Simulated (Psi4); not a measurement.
AlI3, charge +1, doublet, at a GFN2-xTB geometry (such geometries of metal compounds can be far from the true shape) (a state made from the parent by changing its charge; the spin is typed, not shown lowest) (core potentials on I), with bond 3-1 at 1.25 times its length.

Input for Psi4:
```
memory 2 GB

molecule {
1 2
Al   -0.00000000   -0.00000000    0.00000000
I    -2.07224778   -1.45191554   -0.05314985
I     0.00831114    2.79926229   -1.47377804
I     2.06559887   -0.78749429    1.23217228
}

set {
  basis def2-svp
  reference uhf
  stability_analysis check
  scf_type pk
}

energy('scf')
print_variables()
```

### Question
What does this run give for the number of basis functions, nuclear repulsion energy, <S^2>, total energy?

### Answer

```json
{
 "number_of_basis_functions": "96",
 "nuclear_repulsion_energy": "399.5816 Eh",
 "<S^2>": "0.759",
 "total_energy": "-1131.6365 Eh"
}
```

These values belong to the state on which the SCF converged, which isn't shown to be the lowest.
